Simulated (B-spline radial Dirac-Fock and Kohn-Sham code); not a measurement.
# Total and shell-resolved photoionisation of Sg³⁺

System: seaborgium as Sg³⁺, [Rn] 5f14 6d3 (predicted ground configuration).

The run's input, task.json:

```json
{"items": [{
  "Z": 106,
  "q": 3,
  "cfg": [[1, 0, 2], [2, 0, 2], [2, 1, 6], [3, 0, 2], [3, 1, 6], [3, 2, 10], [4, 0, 2], [4, 1, 6], [4, 2, 10], [4, 3, 14], [5, 0, 2], [5, 1, 6], [5, 2, 10], [5, 3, 14], [6, 0, 2], [6, 1, 6], [6, 2, 3]],
  "A": 269,
  "rrms": 5.9666,
  "do": ["binding", "quiet", "photo", "scan"],
  "hv": [38.4, 80, 236.0, 800, 2000, 2984.4, 4000, 4520.0, 5690.0, 6130.0, 8830.0, 46800.0, 80000, 100000, 123000.0, 200000]
}]}
```

Command: `python xray_run.py task.json out`

Method: a relativistic central-field model (Hartree-Slater potential of the initial state, Latter tail, multipole expansion of the photon field, Dirac-Fock thresholds). Computed with a radial finite-basis atomic code.

Computed thresholds (eV): K 164772.2, L1 32854.6, L2 31822.4, L3 23953.2, M1 8764.1, M2 8287.7, M3 6395.8, M4 5671.6, M5 5330.0, N1 2481.1, N2 2255.5, N3 1724.7, N4 1375.2, N5 1284.6, N6 823.6, N7 798.3, O1 637.9, O2 540.0, O3 397.9, O4 253.9, O5 232.9, O6 66.38, O7 62.77, P1 130.1, P2 96.11, P3 69.46, P4 34.10, P5 32.63.

| photon energy (eV) | total (b) | K (%) | L (%) | M (%) | N (%) | O (%) | P (%) |
| --- | --- | --- | --- | --- | --- | --- | --- |
| 38.4 | 7.647e+06 | – | – | – | – | – | 100.0 |
| 80 | 1.269e+07 | – | – | – | – | 86.6 | 13.4 |
| 236 | 1.726e+06 | – | – | – | – | 85.3 | 14.7 |
| 800 | 927100 | – | – | – | 5.0 | 90.6 | 4.3 |
| 2000 | 1.304e+06 | – | – | – | 83.2 | 15.9 | 0.9 |
| 2984.4 | 558200 | – | – | – | 82.3 | 16.6 | 1.0 |
| 4000 | 284500 | – | – | – | 81.5 | 17.3 | 1.2 |
| 4520 | 213500 | – | – | – | 81.0 | 17.6 | 1.3 |
| 5690 | 372200 | – | – | 66.7 | 26.7 | 6.1 | 0.5 |
| 6130 | 311000 | – | – | 66.6 | 26.7 | 6.1 | 0.5 |
| 8830 | 157900 | – | – | 73.1 | 21.3 | 5.1 | 0.5 |
| 46800 | 8566 | – | 73.5 | 19.3 | 5.5 | 1.5 | 0.2 |
| 80000 | 2161 | – | 74.2 | 18.8 | 5.3 | 1.5 | 0.3 |
| 100000 | 1208 | – | 74.3 | 18.7 | 5.3 | 1.5 | 0.3 |
| 123000 | 702.9 | – | 74.4 | 18.6 | 5.3 | 1.5 | 0.3 |
| 200000 | 723.4 | 72.6 | 20.4 | 5.1 | 1.4 | 0.4 | 0.1 |
